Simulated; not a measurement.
Reactions of CH$_{3}$F$_{2}$In (`[CH3][In]([F])[F]`).

Gas-phase electronic energies from the program, PBE0-D4/def2-TZVP geometries. CBS: MP2 limit from def2 TZ/QZ plus the TZ coupled-cluster correction, frozen cores. This one scheme is used for every species. DFT in def2-TZVPP. Elements past krypton have def2 core potentials. For Cd, I, In, Mg, Te outer-core shells are correlated without core-valence functions, which leaves a few kJ/mol of doubt a bond. One conformer a species, not always the lowest. Close contacts that the SMILES don't draw, and that count in the energies: O···In 2.38 Å in `[CH3][In]([F])[O][Si](O)(O)O`.

```json
{"reaction": "`[CH3][In]([F])[F]` + `B[TeH]` → `B[Te]C` + `[F][InH][F]`", "CCSD(T)/CBS(def2) (kJ/mol)": "?"}
{"reaction": "`[CH3][In]([F])[F]` + H₂O → `[CH3][In]([OH])[F]` + H–F", "CCSD(T)/CBS(def2) (kJ/mol)": "33"}
{"reaction": "`[CH3][In]([F])[F]` + HCl → `[CH3][In]([F])[Cl]` + H–F", "CCSD(T)/CBS(def2) (kJ/mol)": "-59"}
{"reaction": "`[CH3][In]([F])[F]` → `F[CH2][InH][F]`", "CCSD(T)/CBS(def2) (kJ/mol)": "188"}
{"reaction": "`[CH3][In]([F])[F]` + HI → `[CH3][In]([F])[I]` + H–F", "CCSD(T)/CBS(def2) (kJ/mol)": "-92"}
{"reaction": "`[CH3][In]([F])[F]` + HCl → `[F][In]([F])[Cl]` + CH₄", "CCSD(T)/CBS(def2) (kJ/mol)": "?"}
{"reaction": "`[CH3][In]([F])[F]` + `[NH2][Cd][SH]` → `C[S][Cd][NH2]` + `[F][InH][F]`", "CCSD(T)/CBS(def2) (kJ/mol)": "66"}
{"reaction": "`[CH3][In]([F])[F]` + `[NH2][Mg][OH]` → `[NH2][In]([F])[F]` + `[CH3][Mg][OH]`", "CCSD(T)/CBS(def2) (kJ/mol)": "58"}
{"reaction": "`[CH3][In]([F])[F]` + `O[Si](O)(O)O` → `[CH3][In]([F])[O][Si](O)(O)O` + H–F", "CCSD(T)/CBS(def2) (kJ/mol)": "?"}
{"reaction": "`[CH3][In]([F])[F]` + CH₃SH → `C[S][In]([F])[F]` + CH₄", "CCSD(T)/CBS(def2) (kJ/mol)": "-85"}
```

Question: Fill in the missing values. (Estimate.)

Answer: The calculation gave: `[CH3][In]([F])[F]` + `B[TeH]` → `B[Te]C` + `[F][InH][F]`: +25.0 kJ/mol; `[CH3][In]([F])[F]` + HCl → `[F][In]([F])[Cl]` + CH₄: -97.2 kJ/mol; `[CH3][In]([F])[F]` + `O[Si](O)(O)O` → `[CH3][In]([F])[O][Si](O)(O)O` + H–F: -25.3 kJ/mol.

Largest T1 diagnostic: 0.017, for `[F][InH][F]`.

Wall-clock times of runs on species here (2 to 14 atoms): PBE0-D4/def2-TZVPP single point (23 runs), 0.15 to 10 s each on 2 to 4 threads, plus one NVIDIA H100 GPU for one of the runs; PBE0-D4/def2-TZVP vibrational analysis (23 runs), 0.8 s to 4.1 min each on 2 to 4 threads, plus one NVIDIA H100 GPU for one of the runs. They ran on various AMD EPYC, Arm Neoverse and Intel Xeon processors (where recorded). Some hosts and some GPUs were shared, and the program was a development build.
